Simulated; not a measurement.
The thulium ion Tm25+, configuration [Kr] 4d8 (the NIST ground configuration). Method: scalar-relativistic Kohn-Sham, LDA (Slater exchange, Perdew-Wang correlation), spin-unpolarised, spherical densities, finite nucleus; Fermi nuclear charge, rms radius 5.2256 fm; computed with a radial shooting solver on a logarithmic mesh with Libxc functionals.

Radial electron density D(r) = 4 pi r^2 rho(r):

r (bohr)  D(r) (e/bohr)
0.001598          11.69
0.002064          17.05
0.002688          24.68
0.003472          34.45
0.004521          47.00
0.005839          60.96
0.007604          75.50
0.009822          87.01
0.01279           92.96
0.01652           91.45
0.02151           85.30
0.02779           82.99
0.03618           93.04
0.04674           112.6
0.06086           125.0
0.07862           115.0
0.1024            97.13
0.1322            100.6
0.1722            111.1
0.2224            87.26
0.2896            48.78
0.3741            43.72
0.4872            45.06
0.6293            24.56
0.8195            5.621
1.059            0.5133
1.378           0.01292

D(r) has 4 maxima, at r = 0.0137, 0.0618, 0.168, 0.439 bohr, and minima at 0.0263, 0.112, 0.337 bohr, inside which lie 1.92, 11.12, 29.04 electrons.

Time and hardware: the run behind this took 0.15 s (wall time) on one thread of Arm Neoverse N1. The host was shared with other jobs.
